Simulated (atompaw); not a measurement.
**Pseudopotential generation for californium (Cf): PAW (atompaw), PBE, scalar-relativistic.**

```json
{
 "Element": "californium (Cf)",
 "Generator": "atompaw 4.2.0.5",
 "Type": "PAW",
 "Functional": "PBE",
 "Relativity": "scalar-relativistic",
 "Frozen core": "[Xe] 4f14 5d10 5f9",
 "Valence charge": "11",
 "Reference configuration": "6s2 6p6 6d0 7s0 7p0 (charge +3)",
 "Partial waves": "6s (bound): rc 1.85 bohr; 7s (bound, empty): rc 3.00 bohr; 6p (bound): rc 2.65 bohr; 7p (bound, empty): rc 3.00 bohr; 6d (bound, empty): rc 3.00 bohr; 6d channel at 2.1 Ry: rc 3.00 bohr; 6f channel at 0.15 Ry: rc 2.90 bohr; 6f channel at 0.9 Ry: rc 2.90 bohr",
 "Local potential": "vpsmatchnc scheme with l = 4 at 0 Ry, radius 2.85 bohr",
 "Core correction": "smooth core density matched at 2.80 bohr",
 "Augmentation charge": "besselshape compensation charge, radius 1.92 bohr; PAW radius 3.00 bohr; waves and projectors: custom rrkj gramschmidtortho"
}
```

Poles of the logarithmic derivatives, all-electron (AE) and pseudo (PS). s: poles at -6.2, 0.1 (AE) and -6.2, -0.7, 0.8 (PS) Ry. p: poles at -3.7, 2.0 (AE) and -3.7, 0.6, 4.3 (PS) Ry. d: poles at -1.1, 4.7 (AE) and -1.1, 4.3 (PS) Ry. f: poles at -2.4, 1.9 (AE) and 1.9, 3.6 (PS) Ry. Test radius 3.01 bohr.

- Cutoffs needed: 15 Ry and 21 Ry (the cutoffs (Ry, on a coarse ladder) from which the occupation-weighted sum of valence levels, in a spherical-Bessel basis at the reference potential, stays within 10 and 1 mRy of its value at 400 Ry)
- Ghost test: no extra level below or beside the all-electron valence levels (s, p, d, f tested) (spherical-Bessel basis up to 400 Ry, 20 bohr box)
- Lowest eigenvalue of the overlap operator: 0.25 (s channel)
- Overlap eigenvalues printed by atompaw (projector basis): 0.123, 0.355, 0.656, 0.687, 5.83, 11.1, 138, 444
- Share of each valence orbital outside the PAW sphere: 6s 0 %, 7s 48 %, 6p 1 %, 7p 76 %, 6d 20 %

The atompaw run behind this took 8.7 s of wall time on one thread (processor not recorded).
